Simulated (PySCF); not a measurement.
Sc2(mu-Cl)2(Cl)4 (Cl₆Sc₂), SMILES [Cl][Sc]([Cl])[Cl].[Cl][Sc]([Cl])[Cl] (of the two monomers; the molecule is their bridged dimer), neutral, multiplicity 1. Atoms are numbered in the order given.

```xyz
8

Sc     0.0000     0.0000     1.7867
Sc     0.0000     0.0000    -1.7867
Cl    -1.7292     0.0000     0.0000
Cl     0.0000     1.9152     2.9796
Cl     0.0000    -1.9152     2.9796
Cl     1.7292     0.0000     0.0000
Cl     0.0000     1.9152    -2.9796
Cl     0.0000    -1.9152    -2.9796
```
Charge 0, spin multiplicity 1.

Geometry: B3LYP-D3(BJ)/def2-SVP.

The numbers are results of PySCF with CAM-B3LYP/def2-SVP, not measurements.

ESP charges are fitted to the potential on shells at 1.4 to 2.0 van der Waals radii. Atomic charges (e):

| atom | ESP fit | Löwdin | IAO |
|---|---|---|---|
| Sc1 | 0.60 | -0.33 | 1.15 |
| Sc2 | 0.60 | -0.33 | 1.15 |
| Cl3 | -0.15 | 0.19 | -0.40 |
| Cl4 | -0.22 | 0.07 | -0.38 |
| Cl5 | -0.22 | 0.07 | -0.38 |
| Cl6 | -0.15 | 0.19 | -0.40 |
| Cl7 | -0.22 | 0.07 | -0.38 |
| Cl8 | -0.22 | 0.07 | -0.38 |
